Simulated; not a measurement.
Reactions of B2H4OS, SMILES `BB(O)S`.

Isolated molecules relaxed with PBE0-D4/def2-TZVP; ΔE leaves out vibrations. CCSD(T)/CBS adds triple-zeta CCSD(T) − MP2 to the extrapolated MP2 energy (def2 sets, frozen cores). This one scheme is used for every species. For Se outer-core shells are correlated without core-valence functions, which leaves a few kJ/mol of doubt a bond. Scalar relativity is left out up to krypton. One conformer a species, not always the lowest.

Order these by ΔE at CCSD(T)/CBS, lowest first. (Best estimate.)
A. `BB(O)S` + `C[Si](O)(O)F` → `B[Si](O)(O)F` + `CB(O)S`
B. `BB(O)S` + `OB(S)Cl` → `BSB(O)Cl` + `OBS`
C. `BB(O)S` + `[SiH3][SiH2][N]1[CH2][AlH]1` → `OB(S)[SiH2][SiH3]` + `B[N]1[CH2][AlH]1`
D. `BB(O)S` + `[SiH3]N[SiH3]` → `BN([SiH3])[SiH3]` + `OBS`
E. `BB(O)S` + `COC=N` → `BOC=N` + `CB(O)S`
F. `BB(O)S` + CH₄ → `CB(O)S` + BH₃
G. `BB(O)S` + `C=C(S)[SiH2][SiH3]` → `OB(S)S` + `BC(=C)[SiH2][SiH3]`
H. `BB(O)S` + `CC(C)=[Se]` → `BB(C)O` + `CC(S)=[Se]`

E (-230.1 kJ/mol), D (-152.7 kJ/mol), G (-144.3 kJ/mol), B (-101.7 kJ/mol), C (-85.4 kJ/mol), F (-20.2 kJ/mol), A (+9.9 kJ/mol), H (+61.7 kJ/mol).

Largest T1 diagnostic: 0.016, for `CC(S)=[Se]`.

Wall times of runs on species here: PBE0-D4/def2-TZVP vibrational analysis (15 runs), 1.7 s to 3.5 min each. They ran on 2 to 4 threads of various AMD EPYC, Arm Neoverse and Intel Xeon processors (where recorded), plus one NVIDIA H100 GPU for one of the runs. Some shared hosts and GPUs; development build.
